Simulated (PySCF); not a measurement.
Give a B3LYP/6-31G* geometry of `O=CC(F)(F)CCl`.

```
atom  x, y, z in Å
O1     1.183    1.556   -0.753
C2     1.340    0.552   -0.107
C3     0.244   -0.520    0.033
F4     0.435   -1.402   -1.006
F5     0.458   -1.203    1.189
C6    -1.184   -0.011   -0.062
Cl7   -1.614    1.025    1.341
H8     2.289    0.294    0.406
H9    -1.864   -0.864   -0.082
H10   -1.289    0.584   -0.969
```

Any rigid rotation of these coordinates is as good. Atoms count from 1 in this order. Of the pairs four or more bonds apart, O1···H10 is among the closest relative to their van der Waals radii: 2.67 Å, 98 % of the sum of Bondi's values. The 2 C–C bonds span 1.518 Å (C3–C6, drawn single) to 1.540 Å (C2–C3, drawn single), a spread of 0.022 Å.

Bonds between heavy atoms (Å): O1=C2 1.205, C2–C3 1.540, C3–F4 1.376, C3–F5 1.360, C3–C6 1.518, C6–Cl7 1.797.

Theory: B3LYP/6-31G* geometry optimisation, gas phase in PySCF 2.14.0.

Point group: C1 (no symmetry element, even within 0.4 Å). Whether it is a minimum is left open (no frequencies). The numbers are those of one conformer (O1–C2–C3–F4 90°, C2–C3–C6–Cl7 -68°).

Time and hardware: the B3LYP/6-31G* geometry optimisation behind this (10 atoms in its input) took 2.2 min of wall time on one thread of Intel Xeon at 2.7 GHz, with a peak memory of 0.51 GiB. The host was shared with other jobs, which can slow a run.
